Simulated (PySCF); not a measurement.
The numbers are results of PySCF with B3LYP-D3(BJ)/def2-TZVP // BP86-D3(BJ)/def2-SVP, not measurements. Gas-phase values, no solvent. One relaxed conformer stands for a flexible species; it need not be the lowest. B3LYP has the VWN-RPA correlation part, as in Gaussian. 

Reference species: [Ti(OCH3)4] (neutral, multiplicity 1).

| Quantity | Result |
|---|---|
| HOMO–LUMO gap | 6.37 eV |
| LUMO | -1.07 eV |
| coordination number | 4 |

Changed species: [W(=O)2(OCH3)2] (M = W, dioxo; the reference has M = Ti).

Q: Predict the effect on the HOMO–LUMO gap, LUMO and coordination number.

A: the HOMO–LUMO gap rises by 0.06 eV, to 6.43 eV; the LUMO decreases by 0.72 eV, to -1.79 eV; the coordination number is nearly the same.
